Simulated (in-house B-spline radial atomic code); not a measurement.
What moves the levels of the berkelium ion Bk⁺ ([Rn] 5f9 7s1)? Computed with a B-spline radial code for spherical atoms: Dirac-Hartree-Fock, average of configuration, Fermi nucleus of rms radius 5.81532 fm.

Baseline run (computed): total energy -32183.3456 hartree, 1s1/2 at -4871.52 hartree, 7s1/2 at -11.175 eV with <r> = 3.847 bohr.

Scaling the speed of light c (a factor of 100 is close to the non-relativistic limit):

```
c/c0  ΔE (hartree)  7s1/2 level (eV)  7s1/2 <r> (bohr)
0.95       -474.77          -11.5155             3.745
0.98       -176.26          -11.2984             3.809
1.02        160.82          -11.0655             3.882
   2        2468.8          -9.75959             4.375
 100          3085          -9.47699             4.504
```

Changing the nucleus:

```
                                           nucleus  ΔE (eV)
         Gaussian nucleus of rms radius 5.81532 fm    -8.28
uniform spherical nucleus of rms radius 5.81532 fm     1.67
            Gaussian nucleus of rms radius 0.01 fm     -813
              Fermi nucleus of rms radius 5.699 fm    -22.5
             Fermi nucleus of rms radius 5.9316 fm     22.7
```

A larger nucleus binds the electrons less, roughly as the density at the nucleus times the change of the nuclear <r²>. At equal rms radius the shape enters only through higher moments. A radius of 0.01 fm is nearly a point.

(1) The nuclear charge is raised by 0.1. What does the Hellmann-Feynman theorem predict for the energy, and what is found?

Answers

(1) dE/dZ ≈ -Σ<1/r>, which is -867.469 at the start and -869.128 at the end; their mean times 0.1 is -86.83 hartree, and the two runs differ by -86.807 hartree. The gap comes from the finite nucleus, inside which the potential is weaker than 1/r.

Time and hardware: 12 timed runs behind this needed 1.3 to 4.1 s of wall time each (median 1.9 s), on one thread (processor not recorded).
